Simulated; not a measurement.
All-electron atom: Se27+ in [He] 2s2 2p3.

Calculated with a radial shooting solver on a logarithmic mesh with Libxc functionals: scalar-relativistic Kohn-Sham, PBE, spin-polarised, spherical densities, finite nucleus; open shells are filled with parallel spins first; Fermi nuclear charge, rms radius 4.14 fm.

Energy parts (hartree):
part                       energy
total                 -1760.56246
kinetic                1806.64887
electron-nucleus      -3707.63642
Hartree                 182.40978
exchange-correlation    -41.98469

Orbitals (lengths in bohr, moments of r in powers of bohr; <r^-3> diverges for s and p1/2; r(90%) holds 90 % of the orbital's charge):
orbital  occ.  eigenvalue (hartree)  <r^-3>      <r>  r(90%)
1s up       1             -522.1213       -  0.04398  0.0786
1s down     1             -521.3295       -  0.04392  0.0785
2s up       1             -112.8545       -   0.1859   0.285
2s down     1             -111.4675       -   0.1869   0.287
2p up       3             -107.4865    1393   0.1601   0.258
2p down     0             -105.8283    1379   0.1612   0.260
3s up       0             -46.54078       -   0.4398   0.636
3s down     0             -46.16966       -   0.4423   0.639
3p up       0             -44.83890   372.5   0.4205   0.620
3p down     0             -44.42834   369.8   0.4234   0.624

The highest occupied level is 2p up at -2924.9 eV. For comparison, the ionisation energy in NIST's Atomic Spectra Database is 2964 eV (semi-empirical). In exact Kohn-Sham theory the highest level is minus the ionisation energy, but local and semilocal functionals leave it too shallow, through self-interaction and a potential that decays too fast; potentials with the right tail come closer. Summed over all electrons, <r^2> = 0.1797 bohr^2, which gives a Langevin (diamagnetic) susceptibility term of -0.142 x 10^-6 cm^3/mol.

The calculation behind this took 0.11 s (wall time) on one thread (processor not recorded).
